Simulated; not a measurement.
Reactions of ClGaH₄O₂Si, SMILES `[OH][Ga]([Cl])[O][SiH3]`.

Program: an electronic-structure code. Geometries: PBE0-D4/def2-TZVP. ΔE: electronic, gas phase. CBS: MP2 limit from def2 TZ/QZ plus the TZ coupled-cluster correction, frozen cores. This one scheme is used for every species, atoms too. DFT in def2-TZVPP. Open shells (•) are unrestricted, without spin–orbit coupling. Spin–orbit coupling would lower the free atoms: a little for Cl, O, Si; clearly for Ga. For Br, Ga, Ge, Sc outer-core shells are correlated without core-valence functions, so the limit isn't a true one: a few kJ/mol of doubt a bond, and 10 to 20 or more in all where bonds break to atoms. Scalar relativity is left out up to krypton. Each species was taken in one conformer, which may not be the lowest.

```json
{"reaction": "`[OH][Ga]([Cl])[O][SiH3]` + HBr → `[OH][Ga]([Cl])[Br]` + `O[SiH3]`", "HF/CBS(def2) (kcal/mol)": "-13.2", "ωB97M-V (kcal/mol)": "-13.5", "CCSD(T)/CBS(def2) (kcal/mol)": "-12.6"}
{"reaction": "`[OH][Ga]([Cl])[O][SiH3]` + `[CH3][AlH][OH]` → `[OH][GaH][Cl]` + `[OH][AlH][CH2]O[SiH3]`", "HF/CBS(def2) (kcal/mol)": "47.1", "ωB97M-V (kcal/mol)": "40.1", "CCSD(T)/CBS(def2) (kcal/mol)": "42.7"}
{"reaction": "`[OH][Ga]([Cl])[O][SiH3]` + `[OH][Ge][OH]` → `[OH][Ge][O][SiH3]` + `[OH][Ga]([OH])[Cl]`", "HF/CBS(def2) (kcal/mol)": "-1.3", "ωB97M-V (kcal/mol)": "-2.0", "CCSD(T)/CBS(def2) (kcal/mol)": "-2.1"}
{"reaction": "`[OH][Ga]([Cl])[O][SiH3]` + `NB(Br)Br` → `[OH][Ga]([Cl])[Br]` + `NB(Br)O[SiH3]`", "HF/CBS(def2) (kcal/mol)": "-29.3", "ωB97M-V (kcal/mol)": "-26.5", "CCSD(T)/CBS(def2) (kcal/mol)": "-24.6"}
{"reaction": "`[OH][Ga]([Cl])[O][SiH3]` + `BO` → `B[O][Ga]([Cl])[O][SiH3]` + H₂O", "HF/CBS(def2) (kcal/mol)": "2.1", "ωB97M-V (kcal/mol)": "2.8", "CCSD(T)/CBS(def2) (kcal/mol)": "1.8"}
{"reaction": "`[OH][Ga]([Cl])[O][SiH3]` + `[NH2][Al]([F])[SH]` → `[OH][Ga]([F])[Cl]` + `[NH2][Al]([SH])[O][SiH3]`", "HF/CBS(def2) (kcal/mol)": "2.8", "ωB97M-V (kcal/mol)": "3.7", "CCSD(T)/CBS(def2) (kcal/mol)": "5.1"}
{"reaction": "`[OH][Ga]([Cl])[O][SiH3]` + `[OH][Sc]([OH])[OH]` → `[OH][Sc]([OH])[O][SiH3]` + `[OH][Ga]([OH])[Cl]`", "HF/CBS(def2) (kcal/mol)": "-4.1", "ωB97M-V (kcal/mol)": "-3.5", "CCSD(T)/CBS(def2) (kcal/mol)": "-4.3"}
{"reaction": "`[OH][Ga]([Cl])[O][SiH3]` + `CSCO` → `CSC(O)[SiH3]` + `[OH][Ga]([OH])[Cl]`", "HF/CBS(def2) (kcal/mol)": "38.2", "ωB97M-V (kcal/mol)": "29.7", "CCSD(T)/CBS(def2) (kcal/mol)": "30.1"}
{"reaction": "`[OH][Ga]([Cl])[O][SiH3]` → Cl• + Ga• + 4 H• + 2 O• + Si•", "HF/CBS(def2) (kcal/mol)": "518.5", "ωB97M-V (kcal/mol)": "718.0", "CCSD(T)/CBS(def2) (kcal/mol)": "725.0"}
{"reaction": "`[OH][Ga]([Cl])[O][SiH3]` + `CCB(O)O` → `[OH][Ga]([OH])[Cl]` + `CCB(O)O[SiH3]`", "HF/CBS(def2) (kcal/mol)": "3.7", "ωB97M-V (kcal/mol)": "2.5", "CCSD(T)/CBS(def2) (kcal/mol)": "2.5"}
```

Largest T1 diagnostic: 0.016, for `[OH][Sc]([OH])[OH]`.

Wall-clock times of runs on species here (2 to 15 atoms): PBE0-D4/def2-TZVPP single point (24 runs), 0.2 to 22 s each on 2 to 4 threads, plus one NVIDIA H100 GPU for 2 of the runs; wB97M-V/def2-TZVPP single point (24 runs), 0.55 to 44 s each on 2 to 4 threads, plus one NVIDIA H100 GPU for 2 of the runs; PBE0-D4/def2-TZVP relaxation (24 runs), 0.8 to 89 s each on 2 to 4 threads, plus one NVIDIA H100 GPU for 3 of the runs; PBE0-D4/def2-TZVP vibrational analysis (20 runs), 0.8 s to 4.5 min each on 2 to 4 threads, plus one NVIDIA H100 GPU for one of the runs. They ran on various AMD EPYC, Arm Neoverse and Intel Xeon processors (where recorded). Some hosts and some GPUs were shared, and the program was a development build.
